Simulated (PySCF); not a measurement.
C$_{2}$H$_{10}$Al$_{2}$, singlet, geometry from GFN2-xTB (such geometries of metal compounds can be far from the true shape); PySCF with CCSD(T)/6-31G*.

Here is a job for PySCF.
```python
from pyscf import gto, scf, cc

mol = gto.Mole()
mol.atom = '''
    Al    1.287365   -0.016426    0.228255
    Al   -1.290837    0.015254    0.207815
    C     0.022968    1.656875   -0.329130
    H     0.895398    2.297034   -0.105114
    H    -0.836912    2.318320   -0.118848
    H     0.030359    1.546257   -1.432818
    H     1.697506   -0.025620    1.723132
    H     2.408771   -0.027181   -0.848588
    C    -0.017654   -1.655080   -0.338355
    H    -0.893513   -2.296398   -0.131703
    H     0.838797   -2.317684   -0.117969
    H    -0.007477   -1.538532   -1.441411
    H    -1.724726    0.016430    1.696000
    H    -2.394957    0.031845   -0.886672
'''
mol.basis = '6-31g*'
mol.charge = 0
mol.spin = 0
mol.verbose = 4
mol.build()

mf = scf.RHF(mol)
mf.kernel()

mycc = cc.CCSD(mf)
mycc.kernel()
et = mycc.ccsd_t()
print('E(CCSD(T)) = %.10f' % (mycc.e_tot + et))
mf.analyze()
```

Output, abridged:

```
PySCF version 2.14.0

[INPUT] verbose = 4
[INPUT] num. atoms = 14
[INPUT] num. electrons = 48
[INPUT] charge = 0
[INPUT] spin (= nelec alpha-beta = 2S) = 0
[INPUT] symmetry False subgroup None
[INPUT] Mole.unit = angstrom
[INPUT] Symbol           X                Y                Z      unit          X                Y                Z       unit  Magmom
[INPUT]  1 Al     1.287365000000  -0.016426000000   0.228255000000 AA    2.432767272351  -0.031040641322   0.431339436563 Bohr   0.0
[INPUT]  2 Al    -1.290837000000   0.015254000000   0.207815000000 AA   -2.439328401455   0.028825882304   0.392713434576 Bohr   0.0
[INPUT]  3 C      0.022968000000   1.656875000000  -0.329130000000 AA    0.043403229629   3.131039972639  -0.621965559378 Bohr   0.0
[INPUT]  4 H      0.895398000000   2.297034000000  -0.105114000000 AA    1.692056992483   4.340765158814  -0.198636671858 Bohr   0.0
[INPUT]  5 H     -0.836912000000   2.318320000000  -0.118848000000 AA   -1.581534470362   4.380989869102  -0.224590170452 Bohr   0.0
[INPUT]  6 H      0.030359000000   1.546257000000  -1.432818000000 AA    0.057370195416   2.922002248192  -2.707633606347 Bohr   0.0
[INPUT]  7 H      1.697506000000  -0.025620000000   1.723132000000 AA    3.207821434806  -0.048414783311   3.256247556474 Bohr   0.0
[INPUT]  8 H      2.408771000000  -0.027181000000  -0.848588000000 AA    4.551917486795  -0.051364645792  -1.603598912592 Bohr   0.0
[INPUT]  9 C     -0.017654000000  -1.655080000000  -0.338355000000 AA   -0.033361225003  -3.127647914245  -0.639398282877 Bohr   0.0
[INPUT] 10 H     -0.893513000000  -2.296398000000  -0.131703000000 AA   -1.688494858739  -4.339563292999  -0.248882599784 Bohr   0.0
[INPUT] 11 H      0.838797000000  -2.317684000000  -0.117969000000 AA    1.585096604107  -4.379788003286  -0.222929101189 Bohr   0.0
[INPUT] 12 H     -0.007477000000  -1.538532000000  -1.441411000000 AA   -0.014129482233  -2.907404113879  -2.723872022935 Bohr   0.0
[INPUT] 13 H     -1.724726000000   0.016430000000   1.696000000000 AA   -3.259259779917   0.031048200227   3.204975507262 Bohr   0.0
[INPUT] 14 H     -2.394957000000   0.031845000000  -0.886672000000 AA   -4.525812810110   0.060178328437  -1.675567242320 Bohr   0.0

nuclear repulsion = 210.896527569099
number of shells = 48
number of NR pGTOs = 196
number of NR cGTOs = 84
basis = 6-31g*
ecp = {}

******** <class 'pyscf.scf.hf.RHF'> ********
method = RHF
initial guess = minao
damping factor = 0
level_shift factor = 0
DIIS = <class 'pyscf.scf.diis.CDIIS'>
diis_start_cycle = 1
diis_space = 8
diis_damp = 0
SCF conv_tol = 1e-09
SCF conv_tol_grad = None
SCF max_cycles = 50
direct_scf = True
direct_scf_tol = 1e-13
Set gradient conv threshold to 3.16228e-05
Initial guess from minao.
init E= -565.372404263365
  HOMO = -0.295264093274829  LUMO = 0.0514455077034182  gap/eV = 9.43445
cycle= 1 E= -565.273699526399  delta_E= 0.0987  |g|= 0.305  |ddm|= 2.69
  HOMO = -0.415290850439149  LUMO = 0.0955580132586089  gap/eV = 13.90091
cycle= 2 E= -565.319355109704  delta_E= -0.0457  |g|= 0.0806  |ddm|= 0.482
  HOMO = -0.415860046684405  LUMO = 0.104764649200751  gap/eV = 14.16692
cycle= 3 E= -565.322784876223  delta_E= -0.00343  |g|= 0.0202  |ddm|= 0.161
  HOMO = -0.416125022017768  LUMO = 0.103819791416789  gap/eV = 14.14842
cycle= 4 E= -565.322908749583  delta_E= -0.000124  |g|= 0.00296  |ddm|= 0.0215
  HOMO = -0.416102048855215  LUMO = 0.103850436142518  gap/eV = 14.14863
cycle= 5 E= -565.322913733431  delta_E= -4.98e-06  |g|= 0.000438  |ddm|= 0.00664
  HOMO = -0.416164152134618  LUMO = 0.103817027837729  gap/eV = 14.14941
cycle= 6 E= -565.322913851231  delta_E= -1.18e-07  |g|= 8.52e-05  |ddm|= 0.00109
  HOMO = -0.416157413306146  LUMO = 0.103824702447263  gap/eV = 14.14943
cycle= 7 E= -565.322913856392  delta_E= -5.16e-09  |g|= 2.06e-05  |ddm|= 0.000196
  HOMO = -0.416160861470827  LUMO = 0.103822833958823  gap/eV = 14.14948
cycle= 8 E= -565.322913856691  delta_E= -2.99e-10  |g|= 3.18e-06  |ddm|= 5.4e-05
  HOMO = -0.41616059185432  LUMO = 0.103822926380984  gap/eV = 14.14947
Extra cycle  E= -565.322913856701  delta_E= -1.03e-11  |g|= 1.15e-06  |ddm|= 6.27e-06
converged SCF energy = -565.322913856701

******** <class 'pyscf.cc.ccsd.CCSD'> ********
CC2 = 0
CCSD nocc = 24, nmo = 84
max_cycle = 50
direct = 0
conv_tol = 1e-07
conv_tol_normt = 1e-05
diis_space = 6
diis_start_cycle = 0
diis_start_energy_diff = 1e+09
Init t2, MP2 energy = -565.727737940323  E_corr(MP2) -0.404824083621578
Init E_corr(CCSD) = -0.40482408362231
cycle = 1  E_corr(CCSD) = -0.444124246924443  dE = -0.0393001633  norm(t1,t2) = 0.0612174
cycle = 2  E_corr(CCSD) = -0.45752492848539  dE = -0.0134006816  norm(t1,t2) = 0.0206877
cycle = 3  E_corr(CCSD) = -0.463293222070127  dE = -0.00576829358  norm(t1,t2) = 0.00881286
cycle = 4  E_corr(CCSD) = -0.463618694606173  dE = -0.000325472536  norm(t1,t2) = 0.00159988
cycle = 5  E_corr(CCSD) = -0.463472102729775  dE = 0.000146591876  norm(t1,t2) = 0.000582145
cycle = 6  E_corr(CCSD) = -0.463471347510647  dE = 7.55219128e-07  norm(t1,t2) = 0.000140628
cycle = 7  E_corr(CCSD) = -0.4634764818441  dE = -5.13433345e-06  norm(t1,t2) = 4.91115e-05
cycle = 8  E_corr(CCSD) = -0.463476856806687  dE = -3.74962586e-07  norm(t1,t2) = 1.36239e-05
cycle = 9  E_corr(CCSD) = -0.463476446727624  dE = 4.10079063e-07  norm(t1,t2) = 5.37714e-06
cycle = 10  E_corr(CCSD) = -0.463476408012361  dE = 3.87152625e-08  norm(t1,t2) = 1.46125e-06
CCSD converged
E(CCSD) = -565.7863902647136  E_corr = -0.4634764080123611
CCSD(T) correction = -0.0122877791522485
E(CCSD(T)) = -565.7986780439
**** SCF Summaries ****
Total Energy =                        -565.322913856701234
Nuclear Repulsion Energy =             210.896527569098652
One-electron Energy =                -1201.441469075105260
Two-electron Energy =                  425.222027649305403
Two-electron Coulomb Energy =          475.493065722154881
DFT Exchange-Correlation Energy =      -50.271038072849478
HOMO-LUMO gap [eV] =                    14.149472238738575
**** MO energy ****
MO #1   energy= -58.4646051845958  occ= 2
MO #2   energy= -58.4645971402606  occ= 2
MO #3   energy= -11.2355704377652  occ= 2
MO #4   energy= -11.2355619279983  occ= 2
MO #5   energy= -4.88941519235338  occ= 2
MO #6   energy= -4.88931284337749  occ= 2
MO #7   energy= -3.20374201758226  occ= 2
MO #8   energy= -3.20360947466626  occ= 2
MO #9   energy= -3.20320896047417  occ= 2
MO #10  energy= -3.20246721165423  occ= 2
MO #11  energy= -3.20204602194055  occ= 2
MO #12  energy= -3.20195802307358  occ= 2
MO #13  energy= -0.974779486333489 occ= 2
MO #14  energy= -0.957166259034099 occ= 2
MO #15  energy= -0.619760433189462 occ= 2
MO #16  energy= -0.61181238341354  occ= 2
MO #17  energy= -0.590283220188563 occ= 2
MO #18  energy= -0.576878899157601 occ= 2
MO #19  energy= -0.563479519736854 occ= 2
MO #20  energy= -0.486714604677662 occ= 2
MO #21  energy= -0.456537853419077 occ= 2
MO #22  energy= -0.427546327334371 occ= 2
MO #23  energy= -0.421489963169947 occ= 2
MO #24  energy= -0.41616059185432  occ= 2
MO #25  energy= 0.103822926380984  occ= 0
MO #26  energy= 0.123315107768114  occ= 0
MO #27  energy= 0.135332849896753  occ= 0
MO #28  energy= 0.136408510445878  occ= 0
MO #29  energy= 0.178000463891845  occ= 0
MO #30  energy= 0.202257012650737  occ= 0
MO #31  energy= 0.2094174563278    occ= 0
MO #32  energy= 0.235915583725649  occ= 0
 ** Mulliken pop on meta-lowdin orthogonal AOs  **
 ** Mulliken pop  **
 ** Mulliken atomic charges  **
charge of    0Al =      0.59077
charge of    1Al =      0.59077
charge of    2C =     -0.61914
charge of    3H =      0.14017
charge of    4H =      0.14017
charge of    5H =      0.10886
charge of    6H =     -0.18103
charge of    7H =     -0.17981
charge of    8C =     -0.61914
charge of    9H =      0.14017
charge of   10H =      0.14017
charge of   11H =      0.10886
charge of   12H =     -0.18103
charge of   13H =     -0.17981
Dipole moment(X, Y, Z, Debye):  0.00901,  0.00304, -1.13146
```
